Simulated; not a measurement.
Kinetic energies: the exact non-interacting value of the Kohn-Sham orbitals and orbital-free approximations, as 100 (|E| - |E exact|)/|E exact|, negative where the magnitude is too small. Species: P [Ne] 3s2 3p3; Se+ [Ar] 3d10 4s2 4p3; Cm3+ [Rn] 5f7; K [Ar] 4s1. Method: non-relativistic Kohn-Sham, exchange-only PBE, spin-polarised, spherical densities, point nucleus; computed with a radial shooting solver on a logarithmic mesh with Libxc functionals. Every spin shell is full or empty, so the densities are truly spherical. Functionals are evaluated on that one density, not self-consistently.

functional             P      Se+     Cm3+        K
exact (hartree)  340.592  2399.25  28389.9  598.980
Thomas-Fermi       -7.38    -6.02    -4.34    -6.99
von Weizsacker    -38.08   -52.71   -66.70   -42.49
TF + vW           +54.54   +41.27   +28.96   +50.52
LC94               +0.19    0.00    +0.04    +0.13
APBEK              +0.32    +0.08    +0.06    +0.25
revAPBEK           +0.69    +0.30    +0.19    +0.57
Perdew 92          -0.49    -0.75    -0.63    -0.59
Pearson            -1.60    -1.13    -0.77    -1.41
PG1               +25.46   +17.62   +11.58   +22.92
DePristo-Kress     +0.07    -0.11    -0.19    +0.05
Ernzerhof          +0.15    -0.41    -0.45    -0.06

Time and hardware: 4 timed runs behind this took 0.19 to 0.45 s of wall time each, on one thread of Arm Neoverse N1. The hosts were shared with other jobs, which can slow a run.
